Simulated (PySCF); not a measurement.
**Hs⁷⁶⁺: ionisation energy**

Hs⁷⁶⁺ [Ar] 3d10 4s2 4p2 (3P) → Hs⁷⁷⁺ [Ar] 3d10 4s2 4p1 (2P), as a difference of total energies. Calculation: PySCF 2.14, in an even-tempered Gaussian basis (17 s from 15 bohr⁻², ratio 2.5; 14 p from 19 bohr⁻², ratio 2.5; 7 d from 34 bohr⁻², ratio 2.5; 4 f from 87 bohr⁻², ratio 2.7; 4 g from 130 bohr⁻², ratio 2.7); scalar relativity by spin-free X2C-1e. Correlated levels: outer shells: [Ne] frozen; virtual orbitals above 40 to 60 times the deepest correlated orbital energy dropped. The calculations carry no spin-orbit coupling.

| method | ionisation energy (eV) |
| --- | --- |
| UHF | 6287.9 |
| LDA | 6290.3 |
| PBE | 6289.7 |
| PBE0 | 6289.6 |
| r2SCAN | 6290.0 |
| M06 | 6289.1 |
| TPSS | 6289.5 |
| MP2 (outer shells) | 6289.1 |
| SCS-MP2 (outer shells) | 6288.9 |

Spin-orbit coupling is strong in these open shells (close to jj coupling). The scalar numbers leave it out and a first-order estimate fails, so it can dominate the gap to the real levels.

Breit and QED terms and the two-electron picture change are absent.

For comparison: 6840 ± 110 eV (theoretical estimate listed by NIST; NIST Atomic Spectra Database, ionization energies).
